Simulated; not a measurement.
All-electron calculation, scalar-relativistic Kohn-Sham, PBEsol, spin-unpolarised, spherical densities, point nucleus. Program: a radial shooting solver on a logarithmic mesh with Libxc functionals. Each species is in its NIST ground configuration. Rank Rf3+, Hf3+, Ti3+, Zr3+ by mean radius of the outermost orbital (bohr), largest first.

Answer. Rf3+ 2.69, Hf3+ 1.93, Zr3+ 1.83, Ti3+ 1.26.

Cost: 8 timed runs behind this needed 0.08 to 0.27 s of wall time each (median 0.17 s), on one thread (processor not recorded).
